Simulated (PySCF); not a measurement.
Cost against size for one kind of job: PySCF, GIAO PBE0/pcSseg-1 NMR shielding, non-relativistic, gas phase; work: shieldings, charges and field gradients. Hardware: Arm Neoverse V1, one thread, no GPU (shared host). The host was shared with other jobs, so the times are rough.

| species (SMILES) | atoms | electrons | basis functions | SCF cycles | wall time |
| --- | --- | --- | --- | --- | --- |
| [H]B([H])C#C | 6 | 20 | 66 | 12 | 2.5 s |
| [F][Al]([F])[F] | 4 | 40 | 75 | 11 | 2.5 s |
| BCB(C)NC | 17 | 46 | 157 | 12 | 18 s |
| P[Si@@H]1CC[SiH2]N1 | 16 | 72 | 173 | 13 | 23 s |
| C=CCC#CCC#[C][GeH3] | 19 | 90 | 227 | 13 | ? |
| C=CP(CC(F)(F)F)C(F)(F)F | 17 | 104 | 236 | 14 | ? |

Task: Estimate the withheld figures.

Result: `C=CCC#CCC#[C][GeH3]`: 45 s; `C=CP(CC(F)(F)F)C(F)(F)F`: 47 s.

Task: With all rows, how does the wall time grow with the number of basis functions N?

Result: A straight line through log(time) against log(N) has slope 2.4 between N = 66 and 236, and the rows scatter about it by a factor of about 1.1 (standard error of the fit). This is a fit to these rows, whose iteration counts differ, not the method's formal scaling.
